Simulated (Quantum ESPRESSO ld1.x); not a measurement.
The run below uses ld1.x (Quantum ESPRESSO 7.5).

```
 &input
    zed=95.0,
    iswitch=1,
    rel=1,
    lsd=1,
    dft='SLA-VWN',
    config='[Ar] 3d10 4s2 4p5 4d10 4f6 5f1',
    verbosity='high',
    prefix='ld1',
    max_out_wfc=37,
    file_charge='ld1.rho',
 /
```

Command: `OMP_NUM_THREADS=1 ld1.x < ld1.in > ld1.out`

It prints:

```
     Program LD1 v.7.5 starts

     --------------------------- All-electron run ----------------------------

     scalar relativistic calculation

     atomic number is 95.00
     dft =SLA-VWN   lsd =1 sic =0 latt =0  beta=0.20 tr2=1.0E-14
     Exchange-correlation= SLA-VWN
                           (   1   2   0   0   0   0   0)
     mesh =2145 r(mesh) =  99.29777 a.u. xmin = -8.00 dx = 0.00800
     1 Ry =  13.60569312 eV, c = 137.03599908

     n l     nl                  e(Ry)          e(Ha)          e(eV)
     1 0     1S 1( 1.00)   -9364.813402724   -4682.406701362-127414.7773116
     2 0     2S 1( 1.00)   -1881.429613513    -940.714806757 -25598.1539540
     2 1     2P 1( 3.00)   -1567.950409708    -783.975204854 -21333.0521066
     3 0     3S 1( 1.00)    -577.667203640    -288.833601820  -7859.5626999
     3 1     3P 1( 3.00)    -491.130529096    -245.565264548  -6682.1712622
     3 2     3D 1( 5.00)    -420.675532095    -210.337766048  -5723.5821940
     4 0     4S 1( 1.00)    -237.361155147    -118.680577574  -3229.4630363
     4 1     4P 1( 3.00)    -207.407914552    -103.703957276  -2821.9284367
     4 2     4D 1( 5.00)    -179.908768403     -89.954384202  -2447.7834930
     4 3     4F 1( 6.00)    -153.424421294     -76.712210647  -2087.4455937
     5 3     5F 1( 1.00)     -90.236574422     -45.118287211  -1227.7311401
     1 0     1S 2( 1.00)   -9364.712977352   -4682.356488676-127413.4109548
     2 0     2S 2( 1.00)   -1881.317622381    -940.658811191 -25596.6302370
     2 1     2P 2( 3.00)   -1567.822149605    -783.911074802 -21331.3070390
     3 0     3S 2( 1.00)    -576.804613570    -288.402306785  -7847.8265642
     3 1     3P 2( 3.00)    -490.216031220    -245.108015610  -6669.7288848
     3 2     3D 2( 5.00)    -419.934068797    -209.967034399  -5713.4940719
     4 0     4S 2( 1.00)    -236.101394312    -118.050697156  -3212.3231169
     4 1     4P 2( 2.00)    -206.221060504    -103.110530252  -2805.7804647
     4 2     4D 2( 5.00)    -178.734141365     -89.367070683  -2431.8018780
     4 3     4F 2( 0.00)    -152.102313485     -76.051156742  -2069.4574006
     5 3     5F 2( 0.00)     -89.437258867     -44.718629433  -1216.8558979

     final scf error:  4.3E-15 reached in  27 iterations

     Etot =  -58406.729448 Ry,  -29203.364724 Ha, -794664.037184 eV
     Total magnetization:    8.00 Bohr mag.

     Ekin =   70193.835076 Ry,   35096.917538 Ha,  955035.779165 eV
     Encl = -141943.934015 Ry,  -70971.967008 Ha,-1931245.606883 eV
     Eh   =   14163.461677 Ry,    7081.730838 Ha,  192703.713134 eV
     Exc  =    -820.092185 Ry,    -410.046092 Ha,  -11157.922599 eV

     normalization and overlap integrals

     s(1S/1S) =  1.000000  <r> =   0.0130  <r2> =    0.0002  r(max) =   0.0076
     s(1S/2S) = -0.058822
     s(1S/3S) = -0.025733
     s(1S/4S) = -0.013745
     s(2S/2S) =  1.000000  <r> =   0.0545  <r2> =    0.0035  r(max) =   0.0459
     s(2S/3S) = -0.017067
     s(2S/4S) = -0.008649
     s(2P/2P) =  1.000000  <r> =   0.0513  <r2> =    0.0032  r(max) =   0.0397
     s(2P/3P) = -0.012730
     s(2P/4P) = -0.006251
     s(3S/3S) =  1.000000  <r> =   0.1403  <r2> =    0.0226  r(max) =   0.1298
     s(3S/4S) = -0.006466
     s(3P/3P) =  1.000000  <r> =   0.1451  <r2> =    0.0244  r(max) =   0.1340
     s(3P/4P) = -0.005356
     s(3D/3D) =  1.000000  <r> =   0.1320  <r2> =    0.0203  r(max) =   0.1088
     s(3D/4D) = -0.004010
     s(4S/4S) =  1.000000  <r> =   0.2921  <r2> =    0.0961  r(max) =   0.2820
     s(4P/4P) =  1.000000  <r> =   0.3112  <r2> =    0.1097  r(max) =   0.3006
     s(4D/4D) =  1.000000  <r> =   0.3140  <r2> =    0.1129  r(max) =   0.3006
     s(4F/4F) =  1.000000  <r> =   0.2931  <r2> =    0.0978  r(max) =   0.2501
     s(4F/5F) = -0.001475
     s(5F/5F) =  1.000000  <r> =   0.5877  <r2> =    0.3925  r(max) =   0.5934
     s(1S/1S) =  1.000000  <r> =   0.0130  <r2> =    0.0002  r(max) =   0.0076
     s(1S/2S) = -0.058824
     s(1S/3S) = -0.025758
     s(1S/4S) = -0.013718
     s(2S/2S) =  1.000000  <r> =   0.0545  <r2> =    0.0035  r(max) =   0.0459
     s(2S/3S) = -0.017084
     s(2S/4S) = -0.008631
     s(2P/2P) =  1.000000  <r> =   0.0513  <r2> =    0.0032  r(max) =   0.0397
     s(2P/3P) = -0.012744
     s(2P/4P) = -0.006233
     s(3S/3S) =  1.000000  <r> =   0.1402  <r2> =    0.0225  r(max) =   0.1298
     s(3S/4S) = -0.006461
     s(3P/3P) =  1.000000  <r> =   0.1450  <r2> =    0.0244  r(max) =   0.1340
     s(3P/4P) = -0.005349
     s(3D/3D) =  1.000000  <r> =   0.1318  <r2> =    0.0203  r(max) =   0.1088
     s(3D/4D) = -0.004003
     s(4S/4S) =  1.000000  <r> =   0.2924  <r2> =    0.0963  r(max) =   0.2843
     s(4P/4P) =  1.000000  <r> =   0.3116  <r2> =    0.1100  r(max) =   0.3006
     s(4D/4D) =  1.000000  <r> =   0.3146  <r2> =    0.1133  r(max) =   0.3006
     s(4F/4F) =  1.000000  <r> =   0.2938  <r2> =    0.0983  r(max) =   0.2501
     s(4F/5F) = -0.001474
     s(5F/5F) =  1.000000  <r> =   0.5893  <r2> =    0.3949  r(max) =   0.5934

     ------------------------ End of All-electron run ------------------------
```

Run on one thread of a shared host, so times are rough (Intel(R) Xeon(R) Processor @ 2.60GHz): 0.81 s of CPU time, 0.84 s wall, 27 iterations on 2145 mesh points.
